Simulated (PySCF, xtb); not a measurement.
C3H5ClOSi, SMILES Cl[Si@@H]1C=COC1. Other conformers were not sampled.

Harmonic wavenumbers (cm⁻¹) from GFN2-xTB (xtb) at its own minimum, in rising order: 92, 136, 198, 388, 433, 529, 563, 654, 657, 731, 758, 767, 851, 884, 960, 1055, 1170, 1181, 1247, 1299, 1463, 1591, 2268, 2948, 2971, 3067, 3145.

Q: What does r2SCAN-D4/def2-SVP (PySCF) give at its own minimum? (Estimate from the structure and the level; the computed values follow.)

A: 96, 160, 225, 417, 473, 554, 632, 674, 733, 747, 762, 860, 867, 921, 965, 1035, 1190, 1210, 1289, 1338, 1431, 1606, 2247, 3056, 3130, 3180, 3241. Paired by order, the mean absolute difference is 44 cm⁻¹ and the zero-point energies are 45.8 and 47.2 kcal/mol.
